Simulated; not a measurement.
Reactions of C7H14O2 (`CCC(C)(C)OC(C)=O`).

Program: an electronic-structure code. Geometries: PBE0-D4/def2-TZVP. ΔE: electronic, gas phase. CCSD(T)/CBS adds triple-zeta CCSD(T) − MP2 to the extrapolated MP2 energy (def2 sets, frozen cores). This one scheme is used for every species, atoms too. No spin–orbit coupling; open shells (•) take unrestricted orbitals. Spin–orbit coupling would lower the free atoms: a little for C, O. Each species was taken in one conformer, which may not be the lowest.

Problem. Order these by ΔE at CCSD(T)/CBS, lowest first. (An estimate is asked.)
A. `CCC(C)(C)OC(C)=O` + `O[Si](F)(Cl)Cl` → `CC(=O)O[Si](F)(Cl)Cl` + `CCC(C)(C)O`
B. `CCC(C)(C)OC(C)=O` + H₂ → `CC(=O)OC(C)C` + ethane
C. `CCC(C)(C)OC(C)=O` + CH₃OH → `COC(C)=O` + `CCC(C)(C)O`
D. `CCC(C)(C)OC(C)=O` + H₂ → `CCC(C)C` + acetic acid
E. `CCC(C)(C)OC(C)=O` → 7 C• + 14 H• + 2 O•
F. `CCC(C)(C)OC(C)=O` + H₂O → `CCC(C)(C)O` + acetic acid

Solution. D (-0.79 eV), B (-0.57 eV), C (-0.11 eV), F (+0.07 eV), A (+0.28 eV), E (+98.47 eV).

Largest T1 diagnostic: 0.015, for `CC(=O)O`.

Wall-clock times of runs on species here: PBE0-D4/def2-TZVP vibrational analysis (8 runs), 0.15 s to 2.8 min each. They ran on 2 to 4 threads of Arm Neoverse V1 (where recorded), plus one NVIDIA H100 GPU for one of the runs. Some shared hosts and GPUs; development build.
